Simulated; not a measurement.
`CO[SiH2]O[SiH](O)O` + `NC[SiH3]` → `NC[SiH](O)O` + `CO[SiH2]O[SiH3]`  (redistribution)

Calculated with an electronic-structure code (gas phase, PBE0-D4/def2-TZVP geometries, no zero-point term in ΔE). CBS: MP2 limit from def2 TZ/QZ plus the TZ coupled-cluster correction, frozen cores. Each species was taken in one conformer, which may not be the lowest.

```csv
species,CCSD/def2-TZVPP energy (Eh)
`CO[SiH2]O[SiH](O)O`,-921.69022
`NC[SiH3]`,-385.92848
`NC[SiH](O)O`,-536.30434
`CO[SiH2]O[SiH3]`,-771.30393
```

**Question.** Work out ΔE.

**Answer.** ΔE = (-536.30434) + (-771.30393) − (-921.69022) − (-385.92848) = 0.01043 Eh = +27.4 kJ/mol. CCSD(T)/CBS gives +27.9 kJ/mol.

Largest T1 diagnostic among the species: 0.012.

Wall times of runs on species here: PBE0-D4/def2-TZVP vibrational analysis (2 runs), 81 s to 3.3 min each. They ran on 2 to 4 threads of Arm Neoverse V1 or Arm Neoverse V2. Shared hosts; development build.
